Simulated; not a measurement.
Reaction (formal exchange of groups at a Te–C bond): `O[SiH2]C(F)[TeH]` + `NCN` → `NC[TeH]` + `NC(F)[SiH2]O`

Calculated with an electronic-structure code (gas phase, PBE0-D4/def2-TZVP geometries, no zero-point term in ΔE). CCSD(T)/CBS adds triple-zeta CCSD(T) − MP2 to the extrapolated MP2 energy (def2 sets, frozen cores). Functionals use def2-TZVPP. B3LYP here is the variant with VWN-RPA as its local correlation; programs differ in this. def2 core potentials past Kr. For Te outer-core shells are correlated without core-valence functions, which leaves a few kJ/mol of doubt a bond. One conformer a species, not always the lowest.

| species | B3LYP-D4 energy (Eh) |
| --- | --- |
| `O[SiH2]C(F)[TeH]` | -773.95663 |
| `NCN` | -151.28825 |
| `NC[TeH]` | -364.01380 |
| `NC(F)[SiH2]O` | -561.23609 |

Problem. Work out ΔE.

Solution. ΔE = (-364.01380) + (-561.23609) − (-773.95663) − (-151.28825) = -0.00501 Eh = -13.2 kJ/mol. CCSD(T)/CBS gives -7.8 kJ/mol.

Largest T1 diagnostic among the species: 0.012.

In def2-TZVPP, CCSD(T) changes the Hartree–Fock value by +9.4 kJ/mol (the triples alone add +1.6 kJ/mol) and MP2 changes it by +8.8 kJ/mol. The D4 term adds +3.2 kJ/mol with B3LYP and +1.7 kJ/mol with PBE0; it sums over pairs of atoms, weighted by their polarisabilities, and B3LYP, whose exchange is more repulsive, gets the larger term.

Wall-clock times of runs on species here (8 to 11 atoms): PBE0-D4/def2-TZVPP single point (4 runs), 1.9 to 2.7 s each; CCSD(T)/def2-TZVPP single point (4 runs), 33 s to 2.8 min each. They ran on 2 to 4 threads of AMD EPYC 9R45 or Arm Neoverse V1. The hosts were shared, and the program was a development build.
